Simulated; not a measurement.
Reactions of ClGeH$_{3}$Se, SMILES `[Cl][GeH2][SeH]`.

Isolated molecules relaxed with PBE0-D4/def2-TZVP; ΔE leaves out vibrations. CCSD(T)/CBS is the MP2 limit (def2-TZVPP, def2-QZVPP) plus CCSD(T) − MP2 in def2-TZVPP, frozen cores. This one scheme is used for every species. DFT in def2-TZVPP. For Br, Ge, Se outer-core shells are correlated without core-valence functions, which leaves a few kJ/mol of doubt a bond. Scalar relativity is left out up to krypton. One conformer a species, not always the lowest.

```csv
reaction,HF/CBS(def2) (kcal/mol),ωB97X-V (kcal/mol),CCSD(T)/CBS(def2) (kcal/mol)
`[Cl][GeH2][SeH]` + HBr → `[Cl][GeH2][Br]` + H₂Se,-8.1,-6.4,-5.7
`[Cl][GeH2][SeH]` + `O[SiH](S)Cl` → `O[SiH](Cl)[S][GeH2][Cl]` + H₂Se,2.3,-0.6,-0.8
`[Cl][GeH2][SeH]` + `C#CCCS` → `C#CC[SeH]` + `S[CH2][GeH2][Cl]`,22.0,19.6,18.7
`[Cl][GeH2][SeH]` + `FC(F)(F)O[SiH3]` → `FC(F)(F)[O][GeH2][Cl]` + `[SiH3][SeH]`,12.4,9.8,10.5
`[Cl][GeH2][SeH]` + `N=CS` → `S/C=[N]/[GeH2][Cl]` + H₂Se,10.3,10.0,9.8
`[Cl][GeH2][SeH]` + `C[SiH2]BN` → `[CH3][GeH2][Cl]` + `NB[SiH2][SeH]`,-1.9,-2.4,-3.3
`[Cl][GeH2][SeH]` + `COC(F)F` → `COC(F)[SeH]` + `[F][GeH2][Cl]`,7.5,4.7,4.1
`[Cl][GeH2][SeH]` + CH₄ → H₂Se + `[CH3][GeH2][Cl]`,15.9,15.0,15.1
`[Cl][GeH2][SeH]` + `O[SiH](F)CS` → `S[CH2][GeH2][Cl]` + `O[SiH](F)[SeH]`,1.8,-0.1,-1.2
`[Cl][GeH2][SeH]` + `C[SiH2]N` → `C[SiH](N)[SeH]` + `[Cl][GeH3]`,-3.1,-4.5,-4.8
```

Largest T1 diagnostic: 0.014, for `N=CS`.

Wall times of runs on species here: PBE0-D4/def2-TZVP vibrational analysis (19 runs), 1.7 s to 3.2 min each. They ran on 2 to 4 threads of various AMD EPYC, Arm Neoverse and Intel Xeon processors (where recorded), plus one NVIDIA H100 GPU for one of the runs. Some shared hosts and GPUs; development build.
